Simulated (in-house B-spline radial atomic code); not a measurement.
The outermost shell (largest non-relativistic mean radius) with and without relativity; Dirac values are averaged over j. Computed with an all-electron radial atomic-structure program (B-spline basis): non-relativistic Hartree-Fock and Dirac-Hartree-Fock, averages of the configuration (point nuclei without relativity, finite nuclei with it).

```
 ion           configuration  outermost shell  radius non-relativistic (bohr)  radius Dirac (bohr)  radius change (%)  level non-relativistic (eV)  level Dirac (eV)  spin-orbit splitting (eV)
Ar3+            [Ne] 3s2 3p3               3p                          1.4054               1.4042          -0.085708                      -57.135           -57.144                    0.24799
Cr3+                [Ar] 3d3               3d                          1.0915               1.0957            0.38854                      -48.712           -48.439                   0.099307
Br3+       [Ar] 3d10 4s2 4p2               4p                            1.79               1.7815           -0.47378                      -45.541           -45.656                    0.70495
Kr3+       [Ar] 3d10 4s2 4p3                ?                               ?                    ?                  ?                            ?                 ?                          ?
Nb3+                [Kr] 4d2               4d                          1.6983               1.7147            0.96946                      -36.851           -36.359                     0.1974
Tc3+                [Kr] 4d4               4d                          1.5015               1.5144            0.85594                      -42.085           -41.534                    0.32498
Pd3+                [Kr] 4d7                ?                               ?                    ?                  ?                            ?                 ?                          ?
Te3+       [Kr] 4d10 5s2 5p1               5p                          2.2848               2.2587            -1.1422                      -35.990           -36.245                     1.1491
Pr3+                [Xe] 4f2                ?                               ?                    ?                  ?                            ?                 ?                          ?
Ho3+               [Xe] 4f10               5p                          1.5113               1.4662            -2.9896                      -59.390           -61.268                     5.8103
Tm3+               [Xe] 4f12               5p                          1.4707               1.4217            -3.3331                      -61.007           -63.227                     6.5913
Hg3+           [Xe] 4f14 5d9               5d                          1.3583               1.3752             1.2466                      -50.973           -49.456                     2.1628
Ac3+  [Xe] 4f14 5d10 6s2 6p6               6p                          1.9921               1.9205            -3.5924                      -45.547           -46.936                     7.7046
```

Fill in the row of Kr3+.

outermost shell: 4p; radius non-relativistic (bohr): 1.6839; radius Dirac (bohr): 1.6755; radius change (%): -0.49985; level non-relativistic (eV): -49.211; level Dirac (eV): -49.344; spin-orbit splitting (eV): 0.88747.

Fill in the row of Pd3+.

outermost shell: 4d; radius non-relativistic (bohr): 1.2894; radius Dirac (bohr): 1.2991; radius change (%): 0.74854; level non-relativistic (eV): -49.753; level Dirac (eV): -49.095; spin-orbit splitting (eV): 0.59099.

Fill in the row of Pr3+.

outermost shell: 5p; radius non-relativistic (bohr): 1.7176; radius Dirac (bohr): 1.6889; radius change (%): -1.6685; level non-relativistic (eV): -52.224; level Dirac (eV): -52.953; spin-orbit splitting (eV): 3.3279.

Which member changes most?

Actinium (Ac3+): its 6p shell contracts by 3.6 %.

Time and hardware: 26 timed runs behind this needed 0.04 to 2.2 s of wall time each (median 0.49 s), on one thread (processor not recorded).
